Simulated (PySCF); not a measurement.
States of one metal complex from SC-NEVPT2 in the d shell, PySCF, above the ground state:

```csv
2S+1,degeneracy,energy / cm⁻¹,f (electric dipole)
3,1,0,–
1,2,7751,–
3,3,12146,0
1,1,13801,–
3,3,16046,1.9e-02
1,3,19408,–
1,3,20462,–
3,3,25374,5.1e-03
1,2,29630,–
1,3,31581,–
1,1,40103,–
```

Question: Which of these complexes, all computed at model or optimised geometries, gave the data?
A. MoCl4 (d2, tetrahedral)
B. [NiF4]2- (d8, tetrahedral)
C. [Ti(NCH)6]2+ (d2, octahedral)
D. V(CN)3 (d2, trigonal planar)

Answer: A. MoCl4 (d2, tetrahedral) has 3A2, then 1E at 7751, 3T2 at 12146 cm⁻¹ (NEVPT2). The others: [Ti(NCH)6]2+ (d2, octahedral) has 3T1g, then 1T2g at 8930, 1Eg at 9132 cm⁻¹ (NEVPT2); V(CN)3 (d2, trigonal planar) has 3A2', then 3E'' at 3115, 1E' at 10095 cm⁻¹ (NEVPT2); [NiF4]2- (d8, tetrahedral) has 3B2 (from 3T1), then 3B1 (from 3T1) at 2265, 3A2 (from 3T1) at 3640 cm⁻¹ (NEVPT2).

The d shell alone is too small an active space for MoCl4 (an active orbital has only 0.63 squared overlap with the free ion's shell): its levels, fitted parameters, g values and moments show what this model gives and aren't sound predictions.

On MoCl4: Charge-transfer states lie outside this active space and may come lower than some of these levels. NEVPT2 on the d shell alone tends to put d–d bands too high for such charged or covalently bound ions.

Time and hardware: 4 timed runs behind this (inputs of 5 to 19 atoms) took 4.3 to 23 s of wall time each, on one thread of various Arm Neoverse and Intel Xeon processors. The hosts were shared with other jobs.
